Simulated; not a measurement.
A made-up structure of C$_{2}$H$_{4}$OSi, singlet:

C1  (-0.252, 1.806, -1.283)
Si2  (-0.023, 1.445, 0.318)
O3  (0.148, 0.054, 1.130)
C4  (0.128, -1.243, 0.543)
H5  (-0.376, 2.676, -1.915)
H6  (-0.827, -1.423, 0.045)
H7  (0.269, 0.885, -1.340)
H8  (0.265, -1.968, 1.345)
(Å)

It is relaxed with PBE-D4/def2-SVP and then PBE0-D4/def2-TZVP. Atoms count as bonded within 1.22 times the sum of their covalent radii (H–H: 0.88 Å). The end point is not checked to be a true minimum.

Task: Does its bonding change? (A judgement: the text doesn't fix the answer.)

Result: By the calculation: No: no bond forms or breaks.

Where it ends: The first stage lowers the energy by 3.11 eV in 15 steps. It ends as C₂H₄OSi ([CH2][O][Si][CH2]):
```
8
angstrom
C -0.1147 1.4964 -1.0723
Si -0.4159 1.7960 0.6084
O 0.3282 0.0248 1.1203
C -0.0618 -1.0260 0.6416
H -0.3988 2.2599 -1.7957
H -0.8665 -1.0353 -0.1038
H 0.4552 0.6803 -1.5138
H 0.4067 -1.9644 0.9597
```

Labels in which every atom is bracketed show which atoms are joined, not bond orders.

For scale, one of the runs: PBE0-D4/def2-TZVP relaxation, 154 basis functions, launched by `dft run in.yaml --threads 2 --pin off --events-out ev --progress --plain --max-ram 4352MiB`. The run took about 35 s on 2 CPU threads of an Intel Xeon 6975P-C (shared host).
